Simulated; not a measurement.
`S=C[SiH2][SeH]` + H₂Se → `[SeH][SiH2][SeH]` + `C=S`  (ligand exchange at the Si–C bond)

Gas-phase electronic energies from the program, PBE0-D4/def2-TZVP geometries. CBS: MP2 limit from def2 TZ/QZ plus the TZ coupled-cluster correction, frozen cores. This one scheme is used for every species. For Se outer-core shells are correlated without core-valence functions, which leaves a few kJ/mol of doubt a bond. Scalar relativity is left out up to krypton. Each species was taken in one conformer, which may not be the lowest.

`S=C[SiH2][SeH]`:

Cartesian coordinates in Å:
```
S 2.134 1.693 0.028
C 1.305 0.316 -0.067
Si -0.546 0.261 -0.371
Se -1.606 -0.684 1.417
H 1.833 -0.634 0.069
H -0.817 -0.547 -1.589
H -1.061 1.641 -0.492
H -1.241 -2.046 1.005
```

H₂Se:

```xyz
3

Se    0.577    0.174    0.324
H    -0.838    0.520    0.493
H     0.260   -0.693   -0.816
```

`[SeH][SiH2][SeH]`:

```xyz
7

Se   -0.189    1.797    0.834
Si    0.490   -0.315    0.339
Se   -0.623   -1.276   -1.395
H     0.047    2.275   -0.535
H     1.910   -0.372   -0.086
H     0.299   -1.049    1.614
H    -1.935   -1.061   -0.770
```

`C=S`:

```xyz
4

C    -0.012   -0.051    0.096
S     0.169    0.698   -1.305
H     0.755   -0.708    0.507
H    -0.911    0.061    0.703
```

```
           species  MP2/def2-TZVPP energy (Eh)
  `S=C[SiH2][SeH]`                 -3127.26302
              H₂Se                 -2401.29111
`[SeH][SiH2][SeH]`                 -5091.69169
             `C=S`                  -436.88724
```

Task: Work out ΔE.

Result: ΔE = (-5091.69169) + (-436.88724) − (-3127.26302) − (-2401.29111) = -0.02480 Eh = -65.1 kJ/mol. CCSD(T)/CBS gives -65.6 kJ/mol.

Largest T1 diagnostic among the species: 0.016.

From PBE to PBE0 (25 % exact exchange), in def2-TZVPP and without D4, ΔE moves by −3.4 kJ/mol.

Wall times of runs on species here (3 to 8 atoms): PBE0-D4/def2-TZVPP single point (4 runs), 0.56 to 3.2 s each; PBE0-D4/def2-TZVP relaxation (4 runs), 3.7 s to 2.6 min each; PBE0-D4/def2-TZVP vibrational analysis (3 runs), 4.5 to 67 s each; CCSD(T)/def2-TZVPP single point (4 runs), 1.4 to 98 s each. They ran on 2 to 4 threads of various AMD EPYC and Arm Neoverse processors. The hosts were shared, and the program was a development build.
